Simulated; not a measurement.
Relaxation path of [ReO(OH)4]+ (start shape: pentagonal planar). Method: PBE0-D3(BJ)/def2-TZVP with def2 ECPs, restricted.

```xyz
10

Re     0.2841     0.0000     0.1758
O      2.2731     0.0000     0.1758
O      0.9670     2.1019     0.1758
H      1.0937     2.4917    -0.7033
O     -1.5038     1.2990     0.1758
H     -1.8355     1.5400    -0.7033
O     -1.5038    -1.2990     0.1758
H     -1.8355    -1.5400    -0.7033
O      0.9670    -2.1019     0.1758
H      1.0937    -2.4917     1.0549
```
Charge +1, spin multiplicity 1.

Energy above the end point at the optimiser's evaluations (trial steps that it rejected included):

```
evaluation | kcal/mol
        1 | ############################## 221.18
        2 | #################### 145.40
        4 | ############# 93.68
        5 | ######### 69.06
        7 | ##### 38.77
        8 | #### 33.04
        9 | #### 29.12
       11 | ### 23.88
       12 | ### 23.11
       13 | ### 22.82
       15 | ### 22.28
       16 | ### 21.54
       18 | ### 18.77
       19 | ## 17.74
       20 | ## 16.90
       22 | ## 12.74
       23 | ## 13.76
       24 | ## 11.68
       26 | # 9.56
       27 | # 8.06
       29 | # 4.93
       30 |  3.49
       31 |  2.09
       33 |  0.33
       34 |  0.53
       35 |  0.06
       37 |  0.00
       38 |  0.00
       40 |  0.00
       41 |  0.00
```

Distances along the way (Å):

```tsv
evaluation	O2–O9
1	2.47
9	1.41
17	1.44
25	1.43
33	1.45
41	1.45
```

Outcome: it rearranges (formed O2–O9), and the centre is five-coordinate with largest angles of 173° and 146°, with a short O···O contact of 1.45 Å; minimum (C1). Spin–orbit coupling is left out, which matters for heavy atoms. Another start of this set ends 63.6 kcal/mol lower at this level (square pyramidal; C1).
